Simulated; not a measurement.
Molecule: BN, charge 0, multiplicity 1. This is an excited singlet: at this geometry the triplet lies 0.76 eV lower at wB97M-V/def2-TZVPD. SMILES: N#B

Atoms: B1, N2. Bonds: B1-N2.

Optimised bond lengths (Å) and angles (degrees) at several levels: HF/def2-TZVP with the program; SVWN5/def2-TZVP with the program; PBE/def2-TZVP with the program; r2SCAN/def2-TZVP with the program; B3LYP-D3(BJ)/def2-TZVP with the program; PBE0/def2-TZVP with the program; wB97X-V/def2-TZVP with the program.

| coordinate | HF/def2-TZVP | SVWN5/def2-TZVP | PBE/def2-TZVP | r2SCAN/def2-TZVP | B3LYP-D3(BJ)/def2-TZVP | PBE0/def2-TZVP | wB97X-V/def2-TZVP |
|---|---|---|---|---|---|---|---|
| B1-N2 | 1.232 | 1.265 | 1.275 | 1.268 | 1.263 | 1.262 | 1.261 |
